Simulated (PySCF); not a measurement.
**A parent and its derivatives**

Method: TDDFT wB97X-D/def2-SVPD, vertical, gas phase, core orbitals frozen in the response (PySCF 2.14.0, density-fitted response routines). Geometries: GFN2-xTB; one conformer of each isolated species. Triplets are in the Tamm–Dancoff approximation. 'Strongest' means the level of largest summed f among the lowest 8 singlets; it needn't be the same kind of state in each.

Parent: `C=C1C=CO[SiH2]1`, with lowest singlet excitation energy 5.01 eV, S1–T1 gap 2.00 eV, lowest triplet energy 3.01 eV, LUMO energy 0.83 eV, oscillator strength of the strongest level 0.32, HOMO–LUMO gap 8.83 eV. Its spectrum: 248 nm (f 0.324); 225 nm (f 0.004); 199 nm (f 0.001); 198 nm (f 0.003); 180 nm (f 0.000).

Problem. Give the shifts from the parent for: Si replaced by C (`C=C1C=COC1`); CH2 inserted into a C-C bond (`C=C1CC=CO[SiH2]1`); CH2 inserted into a Si-C bond (`C=C1C=CO[SiH2]C1`); CH2 inserted into a C-O bond (`C=C1C=CCO[SiH2]1`); H on C replaced by CH3 (`C=C1[SiH2]OC=C1C`); H on C replaced by C2H5 (`CC/C=C1\C=CO[SiH2]1`); SiH2 inserted into a C-C bond (`C=C1[SiH2]C=CO[SiH2]1`); H on C replaced by SCH3 (`C=C1C=C(SC)O[SiH2]1`); SiH2 inserted into a Si-C bond (`C=C1C=CO[SiH2][SiH2]1`).

Solution. 

```json
{"change": "Si replaced by C", "SMILES": "C=C1C=COC1", "Δ S1 (eV)": "+0.05", "Δ S1−T1 (eV)": "+0.02", "Δ T1 (eV)": "+0.03", "Δ LUMO (eV)": "+0.35", "Δ f (strongest)": "+0.04", "Δ gap (eV)": "+0.04"}
{"change": "CH2 inserted into a C-C bond", "SMILES": "C=C1CC=CO[SiH2]1", "Δ S1 (eV)": "+0.68", "Δ S1−T1 (eV)": "-0.61", "Δ T1 (eV)": "+1.29", "Δ LUMO (eV)": "+0.54", "Δ f (strongest)": "+0.03", "Δ gap (eV)": "+0.99"}
{"change": "CH2 inserted into a Si-C bond", "SMILES": "C=C1C=CO[SiH2]C1", "Δ S1 (eV)": "+0.32", "Δ S1−T1 (eV)": "+0.05", "Δ T1 (eV)": "+0.27", "Δ LUMO (eV)": "+0.26", "Δ f (strongest)": "+0.05", "Δ gap (eV)": "+0.27"}
{"change": "CH2 inserted into a C-O bond", "SMILES": "C=C1C=CCO[SiH2]1", "Δ S1 (eV)": "+0.66", "Δ S1−T1 (eV)": "+0.41", "Δ T1 (eV)": "+0.25", "Δ LUMO (eV)": "-0.10", "Δ f (strongest)": "+0.23", "Δ gap (eV)": "+0.42"}
{"change": "H on C replaced by CH3", "SMILES": "C=C1[SiH2]OC=C1C", "Δ S1 (eV)": "-0.14", "Δ S1−T1 (eV)": "-0.12", "Δ T1 (eV)": "-0.02", "Δ LUMO (eV)": "+0.03", "Δ f (strongest)": "-0.04", "Δ gap (eV)": "-0.12"}
{"change": "H on C replaced by C2H5", "SMILES": "CC/C=C1\\C=CO[SiH2]1", "Δ S1 (eV)": "-0.02", "Δ S1−T1 (eV)": "-0.01", "Δ T1 (eV)": "-0.01", "Δ LUMO (eV)": "+0.16", "Δ f (strongest)": "+0.12", "Δ gap (eV)": "-0.09"}
{"change": "SiH2 inserted into a C-C bond", "SMILES": "C=C1[SiH2]C=CO[SiH2]1", "Δ S1 (eV)": "+0.33", "Δ S1−T1 (eV)": "-0.78", "Δ T1 (eV)": "+1.11", "Δ LUMO (eV)": "-0.20", "Δ f (strongest)": "-0.11", "Δ gap (eV)": "+0.60"}
{"change": "H on C replaced by SCH3", "SMILES": "C=C1C=C(SC)O[SiH2]1", "Δ S1 (eV)": "-0.40", "Δ S1−T1 (eV)": "-0.21", "Δ T1 (eV)": "-0.20", "Δ LUMO (eV)": "+0.06", "Δ f (strongest)": "+0.22", "Δ gap (eV)": "-0.60"}
{"change": "SiH2 inserted into a Si-C bond", "SMILES": "C=C1C=CO[SiH2][SiH2]1", "Δ S1 (eV)": "-0.16", "Δ S1−T1 (eV)": "-0.18", "Δ T1 (eV)": "+0.02", "Δ LUMO (eV)": "-0.23", "Δ f (strongest)": "-0.07", "Δ gap (eV)": "-0.18"}
```

S1 falls most with H on C replaced by SCH3 (-0.40 eV), and it rises most with CH2 inserted into a C-C bond (+0.68 eV). S1 is simply the lowest singlet of each species and needn't be the same kind of state throughout. Over these 9 changes the shifts of S1 and of the HOMO–LUMO gap correlate with r = 0.93.

Time and hardware: 10 timed runs behind this (TDDFT wB97X-D/def2-SVPD; inputs of 12 to 18 atoms) took 12 to 73 s of wall time each (median 38 s), on one thread of various AMD EPYC and Arm Neoverse processors. The hosts were shared with other jobs.
